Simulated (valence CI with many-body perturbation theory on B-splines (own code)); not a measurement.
# Run record, Ac LXXV

Computed by relativistic CI+MBPT: five valence electrons over a frozen Dirac-Fock core [Ne], a basis of 6 s, 6 p, 5 d, 3 f, 1 g functions for each j, with the one-electron correlation potential Σ1 (screened to all orders), the two-electron term Σ2, the three-electron term Σ3, Breit, model QED; selected single and double excitations, second order for the rest, scaled by the run's own slope (own B-spline code, finite nucleus).

Command, and the settings that its task file holds:

```sh
python run_cv.py task.json out
```

```
atom Ac  Z=89  mass_number=227  rms_radius_fm=5.6697
core [Ne]
valence 3s2 3p3
avg = 1
basis = S
breit = 1
cap = 10000
capref = 1200
cscale = 1
de = 0.0
dress = 0
eps = 2e-08
extrap = 1
h = 0.27
hh = 1
l2 = 3
lcore = 6
maxit = 3
n2 = 5
natural = 1
nlev = 20
nno = [3, 3, 3, 2, 1]
nroot = 26
nsp = [3, 3, 2, 1, 0]
pt2 = 1
qed = 1
rpa = 1
s1 = 1
s2 = 1
s3 = 1
screen = 1
tol = 2e-05
whole = 1
```

It took 26 s on 1 thread of Intel(R) Xeon(R) Platinum 8259CL CPU @ 2.50GHz (Skylake/Cascade Lake), on a shared host.

Log. The first blocks belong to the next ion, which gives the ionisation energy. Fields: 2J, parity (1 odd), roots, reference size, generating configurations, candidates as configurations/state functions, variational space P, stored matrix elements, Davidson steps; e2 is the range of second-order energies in hartree. The first line gives the box (bohr), its intervals, the orbitals and the steps of their self-consistent field. Window is the range of levels sought, series limit the energy at which the first omitted orbital would enter, core excitation an estimate of the first excitation out of the core, left out the lowest levels not solved, and shifts from estimates the range by which levels moved from their first estimate, all in cm⁻¹.

```
rmax 1.1 intervals 53 orbitals 36 references ['3s2 3p3', '3s2 3p2 3d', '3s 3p4', '3s2 3p 3d2', '3s 3p3 3d'] scf 3 t 1.0
2J=0 par=0 roots 2 ref 24 generators 6 cand 2710/4112 P 722/1000 nnz 0 it 0
2J=0 par=0 roots 2 ref 24 generators 8 cand 2458/4106 P 1452/2182 nnz 0 it 3
   second order: generators 9 cand 1728/2924 e2 -0.00001 -0.00000
reference levels 559, estimated 69, window 11134006 1/cm; series limit 49849437, core excitation 97265188
2J=3 par=1 roots 5 ref 66 generators 8 cand 5653/47810 P 941/3582 nnz 1.3e+06 it 3
2J=3 par=1 roots 5 ref 66 generators 17 cand 7274/66603 P 2082/10000 nnz 9e+06 it 3
   second order: generators 25 cand 8133/94237 e2 -0.00136 -0.00031
2J=3 par=0 roots 7 ref 71 generators 9 cand 5937/48018 P 889/3593 nnz 1.4e+06 it 3
2J=3 par=0 roots 7 ref 71 generators 18 cand 7044/67273 P 2033/9988 nnz 8.4e+06 it 3
   second order: generators 29 cand 8648/93999 e2 -0.00293 -0.00077
2J=5 par=0 roots 7 ref 74 generators 9 cand 5990/56534 P 878/3586 nnz 1.4e+06 it 3
2J=5 par=0 roots 7 ref 74 generators 20 cand 7651/90127 P 1940/9996 nnz 8.6e+06 it 3
   second order: generators 27 cand 7831/100256 e2 -0.00367 -0.00163
2J=5 par=1 roots 4 ref 65 generators 6 cand 5471/52541 P 823/3576 nnz 1.4e+06 it 3
2J=5 par=1 roots 4 ref 65 generators 14 cand 7141/78933 P 1911/9999 nnz 9.1e+06 it 3
   second order: generators 22 cand 8814/116500 e2 -0.00142 -0.00101
2J=1 par=1 roots 4 ref 41 generators 7 cand 5373/27572 P 1161/3551 nnz 1.2e+06 it 3
2J=1 par=1 roots 4 ref 41 generators 14 cand 6371/35032 P 2744/9985 nnz 8.1e+06 it 3
   second order: generators 22 cand 6772/47026 e2 -0.00017 -0.00010
2J=1 par=0 roots 5 ref 44 generators 8 cand 5656/32015 P 1176/3556 nnz 1.2e+06 it 3
2J=1 par=0 roots 5 ref 44 generators 19 cand 7180/41805 P 2715/9994 nnz 7.7e+06 it 3
   second order: generators 25 cand 6533/41860 e2 -0.00064 -0.00025
2J=7 par=0 roots 4 ref 54 generators 7 cand 5834/65981 P 742/3568 nnz 1.6e+06 it 3
2J=7 par=0 roots 4 ref 54 generators 10 cand 6684/76679 P 1648/9993 nnz 9.7e+06 it 3
   second order: generators 18 cand 6780/80918 e2 -0.00354 -0.00170
2J=9 par=0 roots 2 ref 34 generators 4 cand 3852/44821 P 840/3534 nnz 1.5e+06 it 3
2J=9 par=0 roots 2 ref 34 generators 9 cand 5743/59824 P 1776/9996 nnz 1e+07 it 3
   second order: generators 14 cand 5958/64672 e2 -0.00088 -0.00063
2J=7 par=1 roots 2 ref 51 generators 6 cand 5285/55600 P 803/3541 nnz 1.5e+06 it 3
2J=7 par=1 roots 2 ref 51 generators 9 cand 6676/80093 P 1600/9999 nnz 1.1e+07 it 3
   second order: generators 16 cand 6598/80414 e2 -0.00193 -0.00109
left out: unestimated 16199280, estimated 12695953, shifts from estimates -114 to 51
operators 0.8
```

The Davidson iterations stopped at their limit. The settings are bad on purpose, so the numbers may not be properties of the ion.

No measured spectrum was set against this ion. As an estimate, large intervals hold to a few tenths of a per cent, small ones and those within an open d or f shell to about a per cent. Among the levels kept, up to 810 cm⁻¹ of a level comes from second order outside the variational space, and about a tenth of that is noise between levels of different J, which matters for small intervals.

- Valence energy: -1941.381 hartree
- Ionisation energy: 9445.1 eV (NIST: 9440 ± 90 eV (theoretical))
- Reference configurations for the orbitals: 3s2 3p3, 3s2 3p2 3d, 3s 3p4, 3s2 3p 3d2, 3s 3p3 3d
- Radial orbitals: 36
- Box radius: 1.124 bohr
- Largest variational space: 10000
- Lowest levels: (3s^2 3p1/2^2 3p3/2) J=3/2 0.0, (3s^2 3p1/2^2 3d3/2) J=3/2 291.8, (3s^2 3p1/2^2 3d5/2) J=5/2 500.5, (3s^2 3p1/2 3p3/2^2) J=3/2 858.8, (3s^2 3p1/2 3p3/2^2) J=5/2 872.9, (3s^2 3p1/2 3p3/2^2) J=1/2 892.8, (3s 3p1/2^2 3p3/2^2) J=5/2 1096.4, (3s 3p1/2^2 3p3/2^2) J=3/2 1128.8, (3s 3p1/2^2 3p3/2^2) J=1/2 1135.4, (3s^2 3p1/2 3p3/2 3d3/2) J=5/2 [a] 1146.2, (3s^2 3p1/2 3p3/2 3d3/2) J=1/2 [a] 1151.2, (3s^2 3p1/2 3p3/2 3d3/2) J=3/2 [a] 1152.7, (3s^2 3p1/2 3p3/2 3d3/2) J=7/2 1161.2, (3s^2 3p1/2 3p3/2 3d3/2) J=5/2 [b] 1200.9 eV

Levels are named by their leading jj configuration (3d3/2^4 stands for four electrons in 3d with j = 3/2), which in mixed levels can hold well under half, so a name can repeat and another be missing. Letters in brackets count levels of one name in rising energy.
